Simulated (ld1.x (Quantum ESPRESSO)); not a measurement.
# Transferability test, TM potential for radium

```
Element                 : radium
Generator               : ld1.x (Quantum ESPRESSO) 7.5
Type                    : norm-conserving Troullier–Martins (Kleinman–Bylander form)
Functional              : LDA (PZ)
Relativity              : scalar-relativistic
Frozen core             : [Xe] 4f14 5d10 6s2
Valence charge          : 8
Reference configuration : 6p6 6d0 7s2 7p0
Partial waves           : 6p (bound): rc 3.45 bohr; 6d (bound, empty): rc 4.20 bohr; 7s (bound): rc 3.85 bohr
Local potential         : the s channel
Core correction         : a·sin(br)/r model core inside 3.25 bohr
```

Energies are relative to the spin-unpolarised reference configuration 6p6 6d0 7s2 7p0; without spin polarisation the order of configurations can differ from experiment. Spin-polarised rows fill each open shell by Hund’s rule, majority spin first.

Give the all-electron excitation energy and the error of the potential for: 6p6 6d0 7s1 7p0; 6p6 6d0 7s0 7p0; 6p6 6d0 7s1.5 7p0; 6p6 6d0.5 7s1.5 7p0; 6p6 6d1 7s0 7p0; 6p6 6d1 7s1 7p0; 6p6 6d0 7s1 7p1; 6p6 6d0 7s1 7p0 (spin-polarised); 6p6 6d0 7s1.5 7p0 (spin-polarised).

```tsv
valence configuration	charge	ΔE all-electron (eV)	error AE − PS (meV)
6p6 6d0 7s1 7p0	+1	5.646	+1.4
6p6 6d0 7s0 7p0	+2	16.002	-3.7
6p6 6d0 7s1.5 7p0	+0.5	2.255	+0.1
6p6 6d0.5 7s1.5 7p0	0	0.999	-3.1
6p6 6d1 7s0 7p0	+1	7.325	-19
6p6 6d1 7s1 7p0	0	2.009	-8.7
6p6 6d0 7s1 7p1	0	2.445	-206
6p6 6d0 7s1 7p0 (spin-polarised)	+1	5.509	+2.3
6p6 6d0 7s1.5 7p0 (spin-polarised)	+0.5	2.228	+0.4
```

The run behind this took 2 s (wall time) on one thread (processor not recorded).
